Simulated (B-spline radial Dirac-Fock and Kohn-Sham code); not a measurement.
# Magnetic form factor of the 4f shell of Np³⁵⁺

System: the Np³⁵⁺ ion in the configuration 1s2 2s2 2p6 3s2 3p6 3d10 4s2 4p6 4d10 4f12.

Input file task.json (cfg lists n, l and occupation; rrms is the nuclear radius in fm):

```json
{"items": [{
  "Z": 93,
  "q": 35,
  "cfg": [[1, 0, 2], [2, 0, 2], [2, 1, 6], [3, 0, 2], [3, 1, 6], [3, 2, 10], [4, 0, 2], [4, 1, 6], [4, 2, 10], [4, 3, 12]],
  "A": 237,
  "rrms": 5.7436,
  "do": ["scatter"],
  "s": [0.0, 0.05, 0.1, 0.15, 0.2, 0.25, 0.3, 0.35, 0.4, 0.45, 0.5, 0.6, 0.7, 0.8, 0.9, 1.0, 1.1, 1.2, 1.4, 1.6, 1.8, 2.0, 2.5, 3.0, 3.5, 4.0, 5.0, 6.0],
  "pz": [0, 0.1, 0.2, 0.3, 0.4, 0.5, 0.6, 0.8, 1.0, 1.2, 1.4, 1.6, 1.8, 2.0, 2.5, 3.0, 4.0, 5.0, 7.0, 10.0, 15.0, 20.0, 30.0, 40.0, 60.0, 100.0],
  "hv_scatter": [1000, 2000, 8047.8, 17479.3, 20000, 100000, 500000, 1000000]
}]}
```

Command: `python xray_run.py task.json out`

These are calculated numbers from a radial B-spline solver; the model is Dirac-Fock densities. ⟨j_K⟩ is the integral of the 4f radial density with the spherical Bessel function j_K(4πsr), s = sin θ/λ.

Hund's rules give S = 1, L = 5, J = 6 for 4f12, so g = 1.167, and the dipole approximation is F = ⟨j0⟩ + C₂⟨j2⟩ with C₂ = (2 − g)/g = 0.714.

| s (Å⁻¹) | ⟨j0⟩ | ⟨j2⟩ | ⟨j4⟩ | ⟨j6⟩ | F (dipole) |
| --- | --- | --- | --- | --- | --- |
| 0 | 1.0000 | 0.0000 | 0.0000 | 0.0000 | 1.0000 |
| 0.05 | 0.9978 | 0.0009 | 0.0000 | 0.0000 | 0.9984 |
| 0.1 | 0.9911 | 0.0035 | 0.0000 | 0.0000 | 0.9936 |
| 0.15 | 0.9801 | 0.0079 | 0.0000 | 0.0000 | 0.9858 |
| 0.2 | 0.9649 | 0.0139 | 0.0001 | 0.0000 | 0.9749 |
| 0.25 | 0.9457 | 0.0215 | 0.0002 | 0.0000 | 0.9610 |
| 0.3 | 0.9227 | 0.0304 | 0.0004 | 0.0000 | 0.9444 |
| 0.35 | 0.8963 | 0.0405 | 0.0007 | 0.0000 | 0.9252 |
| 0.4 | 0.8667 | 0.0517 | 0.0012 | 0.0000 | 0.9037 |
| 0.45 | 0.8344 | 0.0637 | 0.0018 | 0.0000 | 0.8799 |
| 0.5 | 0.7996 | 0.0764 | 0.0027 | 0.0001 | 0.8542 |
| 0.6 | 0.7243 | 0.1029 | 0.0052 | 0.0002 | 0.7978 |
| 0.7 | 0.6441 | 0.1295 | 0.0090 | 0.0004 | 0.7366 |
| 0.8 | 0.5621 | 0.1547 | 0.0141 | 0.0008 | 0.6726 |
| 0.9 | 0.4809 | 0.1772 | 0.0206 | 0.0015 | 0.6075 |
| 1 | 0.4030 | 0.1960 | 0.0283 | 0.0026 | 0.5431 |
| 1.1 | 0.3302 | 0.2106 | 0.0370 | 0.0041 | 0.4807 |
| 1.2 | 0.2638 | 0.2207 | 0.0465 | 0.0061 | 0.4214 |
| 1.4 | 0.1530 | 0.2273 | 0.0662 | 0.0116 | 0.3153 |
| 1.6 | 0.0722 | 0.2183 | 0.0846 | 0.0192 | 0.2282 |

Radial moments of the shell: ⟨r²⟩ = 0.1212, ⟨r⁴⟩ = 0.02421, ⟨r⁶⟩ = 0.007264 in powers of bohr.
